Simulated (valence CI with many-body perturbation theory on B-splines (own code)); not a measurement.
Ra80+: one-electron terms

Method: relativistic CI+MBPT: six valence electrons over a frozen Dirac-Fock core [He], a basis of 9 s, 9 p, 8 d, 6 f, 3 g, 1 h functions for each j, with the one-electron correlation potential Σ1, the two-electron term Σ2, the three-electron term Σ3, Breit, model QED; selected CI, second order for the rest, scaled by the run's own slope (own B-spline code, finite nucleus).

No measured spectrum was set against this ion. As an estimate, large intervals hold to a few tenths of a per cent, small ones and those within an open d or f shell to about a per cent. Among the levels kept, up to 1900 cm⁻¹ of a level comes from second order outside the variational space, and about a tenth of that is noise between levels of different J, which matters for small intervals.

These are the spectroscopic orbitals of the CI (the correlating ones are not listed), shaped by the core and the other valence electrons. h is the expectation value of the core's Dirac-Fock operator, without the valence repulsion; Σ1 is computed up to l = 3 at one energy for each symmetry, that of its lowest orbital but kept below the first core excitation, so for empty shells it is not the orbital's own correlation shift; Breit and QED include the response of the core, and the two lowest orbitals of each symmetry also the frequency dependence of Breit exchange, which makes a step in that column.

```tsv
Orbital	h (hartree)	Σ1 (cm⁻¹)	Breit (cm⁻¹)	QED (cm⁻¹)	⟨r⟩ (bohr)
2s1/2	-1085.5	-1839	228780	304367	0.05913
3s1/2	-465.33	-476	61345	85665	0.1415
4s1/2	-255.12	-188	23732	34552	0.2614
5s1/2	-160.44	-92.6	11711	17189	0.4181
2p1/2	-1075.6	-5625	465330	32528	0.04801
3p1/2	-462.55	-1319	118964	6866	0.1313
4p1/2	-253.98	-509	45387	2629	0.2519
5p1/2	-159.87	-249	22277	1285	0.4094
2p3/2	-950.25	-2532	124905	50284	0.05712
3p3/2	-425.24	-609	35640	13255	0.1444
4p3/2	-238.43	-239	19237	5346	0.2695
5p3/2	-152	-118	9690	2677	0.4313
3d3/2	-424.19	-260	3844	1.0	0.1218
4d3/2	-238	-115	2131	239	0.2475
5d3/2	-151.78	-60.1	998	170	0.4101
3d5/2	-414.6	-200	1194	3831	0.1259
4d5/2	-233.91	-87.6	667	1821	0.2526
5d5/2	-149.69	-45.6	309	974	0.4162
4f5/2	-233.72	-18.4	20.4	-437	0.2171
5f5/2	-149.6	-10.6	17.0	-209	0.3812
4f7/2	-231.8	-16.7	6.3	418	0.2198
5f7/2	-148.61	-9.5	5.2	231	0.3842
5g7/2	-148.58		0.1	-144	0.3353
5g9/2	-148		0.0	116	0.3373
```

Among the shells of the start configuration 2s2 2p4, Σ1 is largest in size for 2p1/2, where it is 0.0024 % of h.

Lowest root of each symmetry, sizes in configuration state functions:

```tsv
J	Parity	Roots	Reference	Variational	Second order	Change by selected CI (cm⁻¹)	Change by second order (cm⁻¹)
0	even	7	30	37558	73300	-68607	-1
1	even	8	67	59986	237024	-58845	-138
2	even	9	76	60000	402735	-66265	-179
3	even	4	53	59988	379564	-55373	-308
4	even	1	28	43849	172973	-58351	-30
0	odd	5	24	37993	70440	-62421	-3
1	odd	10	61	59998	257666	-74596	-216
2	odd	9	66	59998	385632	-67666	-634
3	odd	5	49	59999	412570	-57506	-588
4	odd	2	28	58820	263308	-55038	-58
5	odd	1	12	44315	64783	-59091	-22
```

Run time: the calculation behind this took 4.8 min of wall time on one thread of Intel Xeon at 2.3 GHz. The host was shared with other jobs, which can slow a run.
